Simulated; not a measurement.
Reactions of CH5FOSi, SMILES `CO[SiH2]F`.

Calculated with an electronic-structure code (gas phase, PBE0-D4/def2-TZVP geometries, no zero-point term in ΔE). CCSD(T)/CBS is the MP2 limit (def2-TZVPP, def2-QZVPP) plus CCSD(T) − MP2 in def2-TZVPP, frozen cores. This one scheme is used for every species. Double bonds are as drawn, so ΔE can hold a change between cis and trans. Functionals use def2-TZVPP. For Ge outer-core shells are correlated without core-valence functions, which leaves a few kJ/mol of doubt a bond. Scalar relativity is left out up to krypton. One conformer a species, not always the lowest.

```
                                               reaction  CCSD(T)/CBS(def2) (kJ/mol)
      `CO[SiH2]F` + `C/C=C/C` → `C/C=C/CC` + `O[SiH2]F`                           ?
       `CO[SiH2]F` + `OC(O)F` → `OC(F)O[SiH2]F` + CH₃OH                           4
     `CO[SiH2]F` + `[SiH3]P` → `F[SiH2]P[SiH3]` + CH₃OH                          88
      `CO[SiH2]F` + `CC(=O)O` → `CO[SiH2]OC(C)=O` + H–F                          52
               `CO[SiH2]F` + CH₃OH → `CO[SiH2]OC` + H–F                           ?
     `CO[SiH2]F` + `C=C(S)S` → `C=C(S)S[SiH2]F` + CH₃OH                           ?
      `CO[SiH2]F` + `C=CN=C` → `C=NC(=C)C` + `O[SiH2]F`                         -68
`CO[SiH2]F` + `O[SiH](O)F` → `CO[SiH2]O[SiH](O)F` + H–F                          19
 `CO[SiH2]F` + `[OH][GeH3]` → `CO[SiH2][O][GeH3]` + H–F                          26
     `CO[SiH2]F` + `BC(=C)O` → `BC(=C)O[SiH2]F` + CH₃OH                          15
```

(1) Fill in the missing values. (Best estimate.)

Largest T1 diagnostic: 0.015, for `CC(=O)O`.

Answers

(1) The calculation gave: `CO[SiH2]F` + `C/C=C/C` → `C/C=C/CC` + `O[SiH2]F`: -56.1 kJ/mol; `CO[SiH2]F` + CH₃OH → `CO[SiH2]OC` + H–F: +39.5 kJ/mol; `CO[SiH2]F` + `C=C(S)S` → `C=C(S)S[SiH2]F` + CH₃OH: +49.0 kJ/mol.

Wall times of runs on species here (2 to 15 atoms): PBE0-D4/def2-TZVPP single point (23 runs), 0.15 to 15 s each on 2 to 4 threads, plus one NVIDIA H100 GPU for 3 of the runs; PBE0-D4/def2-TZVP vibrational analysis (16 runs), 1.2 s to 6.5 min each on 2 to 4 threads. They ran on various AMD EPYC, Arm Neoverse and Intel Xeon processors (where recorded). Some hosts and some GPUs were shared with other jobs. The program was a development build.
